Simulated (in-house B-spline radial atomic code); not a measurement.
How numerical settings move a run on Ac+, [Rn] 7s2. Computed with an all-electron radial atomic-structure program (B-spline basis): Dirac-Hartree-Fock, average of configuration, Fermi nucleus of rms radius 5.66974 fm.

Command:
```bash
python run_scf.py task.json out
```
Settings of the sound reference run:
```
Z                89
electrons        88
configuration    [Rn] 7s2
hamiltonian      dirac
method           hf
spin_polarised   False
nucleus          fermi
rms_radius       5.669742
mass_number      227
atomic_mass      227.0278
speed_of_light   137.036
knot_spacing     0.22
spline_order     8
gauss_points     12
box_radius       35.29
max_iterations   70
damping          0.5
damped_steps     3
diis_vectors     10
tolerance        1e-08
start            Thomas-Fermi
```

Time taken, with all properties: 1.6 s on 1 thread of Arm Neoverse V2, on a shared host.

It converges in 11 iterations to -25762.095424 hartree, with 7s1/2 at -10.6985 eV. The other runs change the listed settings, some to values that make no sense; their results aren't properties of the atom or ion. Radii are in bohr (the nuclear one in fm), a minus after a letter asks for a j subshell, and «unchanged» means within 1e-8 hartree. The run stops when the residual is below 10 × tolerance × max(1, Z/10), or a noise floor if that is larger, and the energy moves by less than 1e-8 × √|E| hartree; so very loose and very tight tolerances often act alike.

```tsv
changed settings	outcome
knot_spacing = 0.55, max_iterations = 100, damping = 0.8	converged in 11 iterations, energy +3.12e+00 hartree from the reference, 7s1/2 level +1.5e-02 eV
electrons = 91, configuration = [Rn] 7s2 8s3, max_iterations = 60	stopped with error: shell 8s holds at most 2 electrons
max_iterations = 60, damping = 0.2, damped_steps = 30	converged in 15 iterations, energy unchanged, 7s1/2 level +5.9e-06 eV
diis_vectors = 2	converged in 14 iterations, energy unchanged, 7s1/2 level +4.4e-06 eV
diis_vectors = 1	converged in 23 iterations, energy unchanged, 7s1/2 level +9.3e-07 eV
damping = 0.95	converged in 11 iterations, energy unchanged, 7s1/2 level +2.0e-06 eV
method = scan,scan	stopped with error: meta-GGAs are not served with the Dirac Hamiltonian
tolerance = 1e-06	converged in 9 iterations, energy unchanged, 7s1/2 level +1.5e-04 eV
tolerance = 1e-13	converged in 11 iterations, energy unchanged
damping = 0.2	converged in 10 iterations, energy unchanged
gauss_points = 6, box_radius = 1.41, first_knot = 1.12e-06, max_iterations = 100, start = bare nucleus	converged in 9 iterations, energy +1.51e+02 hartree from the reference, 7s1/2 level +8.1e+02 eV (the program warns: 7s1/2 has a positive eigenvalue: unbound, held by the box; 5d3/2 has a positive eigenvalue: unbound, held by the box)
```

Problem. What happens with gauss_points = 5, max_iterations = 75, diis_vectors = 1, tolerance = 1e-10?

Solution. Converged in 27 iterations, energy -1.72e-06 hartree from the reference, 7s1/2 level -3.7e-07 eV.

Problem. What happens with electrons = 89, configuration = [Rn] 7s3, max_iterations = 75?

Solution. Stopped with error: shell 7s holds at most 2 electrons.

Problem. What happens with diis_vectors = 4?

Solution. Converged in 11 iterations, energy unchanged, 7s1/2 level +3.7e-06 eV.

Problem. What happens with diis_vectors = 0?

Solution. Converged in 26 iterations, energy unchanged, 7s1/2 level +5.7e-06 eV.
